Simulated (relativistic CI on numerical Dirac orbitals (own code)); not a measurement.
## Line list: Electric-dipole lines, Rg⁵⁵⁺

Method of calculation: Dirac-Coulomb-Breit CI, orbitals from a KLI potential per configuration, model QED (radiative potential, 1s self-energy scaled to tabulated hydrogen-like ionisation energies up to Z = 110 and extrapolated), unscaled Slater integrals (own radial code, finite nucleus).

Configurations in the expansion (outside the closed core [Ar] 3d10): 4s2 4p6 4d10 4f10, 4s2 4p6 4d9 4f11, 4s2 4p6 4d8 4f12, 4s2 4p6 4d10 4f9 5s, 4s2 4p5 4d10 4f11, 4s2 4p6 4d10 4f8 5s2, 4s2 4p4 4d10 4f12, 4s 4p6 4d10 4f11, 4s2 4p5 4d9 4f12, 4p6 4d10 4f12, 4s 4p6 4d9 4f12. Levels of other configurations are missing.

| λ vac (nm) | Lower | Upper | A (s⁻¹) | log gf | S velocity/length |
| --- | --- | --- | --- | --- | --- |
| 2.3379 | 4s2 4p6 4d10 4f10 5I_8 [1] | 4s2 4p6 4d9 4f11 5H°_7 [150] | 8.29e+12 | 1.01 | 0.85 |
| 2.3510 | 4s2 4p6 4d10 4f10 3F_4 [5] | 4s2 4p6 4d9 4f11 3D°_3 [199] | 5.97e+11 | -0.46 | 0.97 |
| 2.3542 | 4s2 4p6 4d10 4f10 3F_4 [5] | 4s2 4p6 4d9 4f11 3D°_3 [194] | 1.76e+12 | 0.01 | 0.95 |
| 2.3550 | 4s2 4p6 4d10 4f10 3F_4 [6] | 4s2 4p6 4d9 4f11 3D°_3 [199] | 1.21e+12 | -0.15 | 0.92 |
| 2.3571 | 4s2 4p6 4d10 4f10 3G_5 [2] | 4s2 4p6 4d9 4f11 3F°_4 [161] | 2.85e+12 | 0.33 | 0.92 |
| 2.3574 | 4s2 4p6 4d10 4f10 3H_6 [4] | 4s2 4p6 4d9 4f11 3G°_5 [186] | 2.96e+12 | 0.43 | 0.88 |
| 2.3581 | 4s2 4p6 4d10 4f10 3H_6 [4] | 4s2 4p6 4d9 4f11 3G°_5 [185] | 4.14e+12 | 0.58 | 0.90 |
| 2.3583 | 4s2 4p6 4d10 4f10 3F_4 [6] | 4s2 4p6 4d9 4f11 3D°_3 [194] | 1.60e+12 | -0.03 | 0.93 |
| 2.3776 | 4s2 4p6 4d10 4f10 3D_2 [3] | 4s2 4p6 4d9 4f11 1D°_2 [152] | 1.81e+12 | -0.11 | 1.01 |
| 2.3824 | 4s2 4p6 4d10 4f10 3F_4 [5] | 4s2 4p6 4d9 4f11 3D°_3 [167] | 3.68e+12 | 0.34 | 0.91 |
| 2.3866 | 4s2 4p6 4d10 4f10 3F_4 [6] | 4s2 4p6 4d9 4f11 3D°_3 [167] | 1.95e+12 | 0.07 | 0.88 |
| 2.3897 | 4s2 4p6 4d10 4f10 1D_2 [7] | 4s2 4p6 4d9 4f11 3D°_3 [194] | 7.67e+11 | -0.34 | 1.13 |
| 2.3935 | 4s2 4p6 4d10 4f10 3F_4 [5] | 4s2 4p6 4d9 4f11 3F°_4 [161] | 1.07e+12 | -0.08 | 1.05 |
| 2.3938 | 4s2 4p6 4d10 4f10 3G_5 [2] | 4s2 4p6 4d9 4f11 3H°_6 [146] | 2.55e+11 | -0.55 | 1.15 |
| 2.3953 | 4s2 4p6 4d10 4f10 3G_5 [2] | 4s2 4p6 4d9 4f11 3F°_4 [145] | 3.78e+12 | 0.47 | 0.88 |
| 2.3977 | 4s2 4p6 4d10 4f10 3F_4 [6] | 4s2 4p6 4d9 4f11 3F°_4 [161] | 2.69e+12 | 0.32 | 1.03 |
| 2.3993 | 4s2 4p6 4d10 4f10 3G_5 [2] | 4s2 4p6 4d9 4f11 3G°_5 [143] | 1.66e+12 | 0.20 | 1.00 |
| 2.4022 | 4s2 4p6 4d10 4f10 3H_6 [4] | 4s2 4p6 4d9 4f11 5H°_7 [150] | 3.13e+11 | -0.39 | 1.30 |
| 2.4074 | 4s2 4p6 4d10 4f10 3G_5 [2] | 4s2 4p6 4d9 4f11 3G°_5 [142] | 1.81e+12 | 0.24 | 0.98 |
| 2.4146 | 4s2 4p6 4d10 4f10 3D_2 [3] | 4s2 4p6 4d9 4f11 3P°_1 [140] | 5.04e+12 | 0.12 | 0.94 |
| 2.4221 | 4s2 4p6 4d10 4f10 3H_6 [4] | 4s2 4p6 4d9 4f11 3H°_6 [146] | 4.22e+12 | 0.68 | 1.00 |
| 2.4278 | 4s2 4p6 4d10 4f10 3D_2 [3] | 4s2 4p6 4d9 4f11 3D°_2 [138] | 2.01e+12 | -0.05 | 0.96 |
| 2.4370 | 4s2 4p6 4d10 4f10 3F_4 [5] | 4s2 4p6 4d9 4f11 3G°_5 [143] | 1.44e+12 | 0.15 | 1.11 |
| 2.4373 | 4s2 4p6 4d10 4f10 3F_4 [6] | 4s2 4p6 4d9 4f11 3F°_4 [145] | 1.63e+12 | 0.12 | 0.99 |
| 2.4401 | 4s2 4p6 4d10 4f10 5I_8 [1] | 4s2 4p6 4d9 4f11 5I°_8 [127] | 4.41e+12 | 0.83 | 0.99 |
| 2.4466 | 4s2 4p6 4d10 4f10 1D_2 [7] | 4s2 4p6 4d9 4f11 1D°_2 [152] | 3.46e+12 | 0.19 | 1.00 |
| 2.4603 | 4s2 4p6 4d10 4f10 1D_2 [7] | 4s2 4p6 4d9 4f11 3D°_3 [147] | 1.52e+12 | -0.01 | 1.04 |
| 2.4658 | 4s2 4p6 4d10 4f10 3F_4 [5] | 4s2 4p6 4d9 4f11 3F°_4 [137] | 1.86e+12 | 0.18 | 0.95 |
| 2.4667 | 4s2 4p6 4d10 4f10 5I_7 [8] | 4s2 4p6 4d9 4f11 5I°_7 [176] | 7.05e+11 | -0.02 | 0.98 |
| 2.4724 | 4s2 4p6 4d10 4f10 5I_7 [8] | 4s2 4p6 4d9 4f11 3I°_7 [169] | 1.07e+12 | 0.17 | 0.99 |
| 2.4750 | 4s2 4p6 4d10 4f10 3D_2 [3] | 4s2 4p6 4d9 4f11 3F°_3 [131] | 2.65e+12 | 0.23 | 1.03 |
| 2.4839 | 4s2 4p6 4d10 4f10 5G_6 [13] | 4s2 4p6 4d9 4f11 3I°_6 [200] | 4.64e+11 | -0.25 | 0.97 |
| 2.4939 | 4s2 4p6 4d10 4f10 5G_6 [13] | 4s2 4p6 4d9 4f11 5G°_6 [193] | 1.12e+12 | 0.13 | 0.98 |
| 2.4947 | 4s2 4p6 4d10 4f10 5I_8 [10] | 4s2 4p6 4d9 4f11 3K°_8 [168] | 1.27e+12 | 0.31 | 0.98 |
| 2.4963 | 4s2 4p6 4d10 4f10 3G_5 [2] | 4s2 4p6 4d9 4f11 3G°_5 [122] | 4.02e+11 | -0.38 | 0.97 |
| 2.5039 | 4s2 4p6 4d10 4f10 3L_9 [14] | 4s2 4p6 4d9 4f11 3L°_9 [188] | 1.08e+12 | 0.29 | 0.97 |
| 2.5107 | 4s2 4p6 4d10 4f10 5I_8 [10] | 4s2 4p6 4d9 4f11 5I°_8 [159] | 3.12e+11 | -0.30 | 0.97 |
| 2.5298 | 4s2 4p6 4d10 4f10 5I_7 [8] | 4s2 4p6 4d9 4f11 5K°_8 [144] | 3.20e+11 | -0.28 | 1.15 |
| 2.5307 | 4s2 4p6 4d10 4f10 3G_5 [2] | 4s2 4p6 4d9 4f11 3H°_6 [116] | 9.96e+11 | 0.09 | 1.10 |
| 2.5416 | 4s2 4p6 4d10 4f10 5I_8 [1] | 4s2 4p6 4d9 4f11 5K°_9 [109] | 5.19e+11 | -0.02 | 1.18 |
| 2.5419 | 4s2 4p6 4d10 4f10 3F_4 [6] | 4s2 4p6 4d9 4f11 3G°_5 [122] | 7.86e+11 | -0.08 | 1.08 |
| 2.5458 | 4s2 4p6 4d10 4f10 3G_4 [12] | 4s2 4p6 4d9 4f11 3H°_5 [151] | 7.21e+11 | -0.11 | 1.07 |
| 2.5461 | 4s2 4p6 4d10 4f10 3H_6 [4] | 4s2 4p6 4d9 4f11 3I°_7 [118] | 6.98e+11 | 0.01 | 1.15 |
| 2.5511 | 4s2 4p6 4d10 4f10 3F_4 [5] | 4s2 4p6 4d9 4f11 3G°_5 [120] | 6.15e+11 | -0.18 | 1.09 |
| 2.5642 | 4s2 4p6 4d10 4f10 3G_5 [2] | 4s2 4p6 4d9 4f11 3H°_6 [111] | 3.69e+11 | -0.33 | 1.10 |

Terms are leading LS components. Brackets give the number of a level in order of energy, since labels repeat. The list gives strong lines, with weight on those to low levels, among the lowest 200 of 2989 levels, so that lines to higher ones, which can be the strongest, are missing. Levels whose partners in the same complex of configurations lie outside the list can be far off, and so can their lines. Rates are taken at the computed energies, electric ones in the length gauge. A velocity-to-length ratio far from 1 marks an uncertain rate.

At this charge energies of transitions that change n are usually good to better than 1 %, and those within a shell (Δn = 0) to a few per cent.

LS names give the leading component of a level, which can be under half, so a name can repeat, a term be missing and a line seem to break the LS rules.

Time and hardware: the calculation behind this took 1.5 s of wall time on one thread (processor not recorded).
